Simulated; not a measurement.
Two structures of C$_{3}$H$_{12}$BN, singlet, reached by relaxing down either side of one saddle point (PBE0-D4/def2-TZVP). Energies are electronic, without zero-point energy. Computed with an electronic-structure code (basis: def2-TZVPP and def2-QZVPP); correlated methods freeze the cores. Extrapolation: Hartree–Fock as exp(−7.88 √X), correlation as X^−2.97. First:

B1  (-0.023, -0.093, -0.037)
C2  (0.768, -1.125, 0.921)
C3  (0.522, -0.064, -1.558)
C4  (-1.632, -0.192, 0.079)
H5  (0.046, 1.501, 1.538)
N6  (0.351, 1.419, 0.572)
H7  (1.858, -0.991, 0.904)
H8  (0.451, -1.079, 1.972)
H9  (0.585, -2.154, 0.596)
H10  (0.319, -1.023, -2.047)
H11  (0.042, 0.702, -2.182)
H12  (1.607, 0.089, -1.632)
H13  (-2.001, -0.121, 1.112)
H14  (-2.162, 0.569, -0.510)
H15  (-1.976, -1.161, -0.298)
H16  (-0.107, 2.146, 0.030)
H17  (1.353, 1.580, 0.540)
(Å)

Second:

```
17
angstrom
B -0.4402 0.8288 -0.6117
C 1.2079 -1.6313 1.7044
C 0.4291 0.2546 -1.7960
C -1.8371 0.1916 -0.2502
H 1.0606 -0.5655 1.5314
N 0.0377 1.9121 0.1331
H 2.2726 -1.8624 1.6771
H 0.8022 -1.9031 2.6787
H 0.6948 -2.1986 0.9280
H 0.6626 -0.8013 -1.6223
H -0.1310 0.2836 -2.7367
H 1.3742 0.7810 -1.9547
H -2.3490 0.6775 0.5850
H -2.5096 0.2176 -1.1142
H -1.7205 -0.8676 0.0032
H -0.4728 2.3225 0.8963
H 0.9189 2.3604 -0.0515
```

**Question.** Which bonds change from the first to the second?

**Answer.** C₃H₉B ([CH3][B]([CH3])[CH3]) + NH₃ → C₂H₈BN ([CH3][B]([CH3])[NH2]) + CH₄; bonds formed: C2–H5; dative contacts that become bonds: B1–N6; bonds broken: B1–C2, H5–N6.

**Question.** Give the saddle point's structure and its height above each. (An estimate is asked for; the value comes from the calculation.)

**Answer.** By the calculation: 1.792 eV above the first and 2.463 eV above the second (CCSD(T) at an estimated basis limit (MP2 extrapolated from triple and quadruple zeta, plus CCSD(T) − MP2 in triple zeta)).
B1  (-0.099, 0.144, -0.140)
C2  (0.766, -0.973, 1.083)
C3  (0.618, -0.096, -1.541)
C4  (-1.655, -0.159, 0.009)
H5  (0.695, 0.394, 1.035)
N6  (0.302, 1.539, 0.505)
H7  (1.859, -1.022, 1.095)
H8  (0.381, -1.062, 2.104)
H9  (0.414, -1.844, 0.532)
H10  (0.472, -1.112, -1.919)
H11  (0.197, 0.587, -2.288)
H12  (1.698, 0.086, -1.512)
H13  (-2.029, -0.018, 1.030)
H14  (-2.223, 0.520, -0.638)
H15  (-1.915, -1.178, -0.291)
H16  (-0.430, 2.078, 0.940)
H17  (0.952, 2.116, -0.004)
(Å)

T1 diagnostic: at most 0.010. The end structure is not quite a true minimum (one mode of 30i cm⁻¹).

The step is the kind of exchange with an N–H group that builds nitride films in atomic layer and chemical vapour deposition.

Labels in which every atom is bracketed show which atoms are joined, not bond orders.

For scale, one of the runs: CCSD(T)/def2-TZVPP, 323 basis functions, launched by `dft run in.yaml --threads 8 --pin off --events-out ev --progress --plain --max-ram 19148MiB`. Hardware: 8 CPU threads of an Intel Xeon 6975P-C, shared host. Wall time 49 s; peak host memory 16 GiB.
